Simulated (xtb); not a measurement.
NO, charge +1, singlet, at a GFN2-xTB geometry (a state made from the parent by changing its charge). Base run: xtb with GFN1-xTB.

The xtb input:
```
$ xtb mol.xyz --gfn 1 --chrg 1 --json

# file mol.xyz
2

N     -0.00000000    -0.00000000    -0.56106207
O      0.00000000     0.00000000     0.49092931
```

The base run was repeated with changes; each row names its change, and settings that it needs were set with it.

```tsv
change	ΔE vs base (kcal/mol)	HOMO-LUMO gap (eV)	G_solv (kcal/mol)	SCF cycles
base	0.000	6.90	-	8
alpb = methanol	-68.8	6.89	-68.98	7
alpb = benzene	-61.02	6.90	-61.02	8
gbsa = toluene	-61.53	6.90	-61.57	8
acc = 0.0001	0.000	6.90	-	9
acc = 0.1	0.000	6.90	-	8
```

ALPB and GBSA are two models with their own fitted parameters for each solvent, which aren't always the measured dielectric constant.
